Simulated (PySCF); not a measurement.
Ligands exchanged one at a time, In N(CH3)2-H. Gas-phase values, no solvent. One relaxed conformer stands for each flexible species; it need not be the lowest. Strings in code marks are SMILES.

Computed with CAM-B3LYP-D3(BJ)/def2-TZVP // CAM-B3LYP-D3(BJ)/def2-SVP in PySCF. Excitations are Tamm–Dancoff values on a coarser integration grid. The basis has no diffuse functions, so Rydberg states are missing or too high.

```
species                                                       S1–T1 gap (TDA) (eV)  brightest of the four lowest singlets (TDA) (eV)  S1 oscillator strength
------------------------------------------------------------  --------------------  ------------------------------------------------  ----------------------
0 of 3 N(CH3)2 replaced by H (`C[N]([In]([N](C)C)[N](C)C)C`)                  0.40                                                 …                       …
1 of 3 N(CH3)2 replaced by H                                                  0.74                                              4.43                   0.000
2 of 3 N(CH3)2 replaced by H (`C[N](C)[InH2]`)                                1.12                                              4.37                   0.153
3 of 3 N(CH3)2 replaced by H (`[InH3]`)                                          –                                                 –                       –
```

### Question
Some entries are withheld; supply them.

### Answer

- 0 of 3 N(CH3)2 replaced by H (`C[N]([In]([N](C)C)[N](C)C)C`), brightest of the four lowest singlets (TDA) (eV): 4.85
- 0 of 3 N(CH3)2 replaced by H (`C[N]([In]([N](C)C)[N](C)C)C`), S1 oscillator strength: 0.002
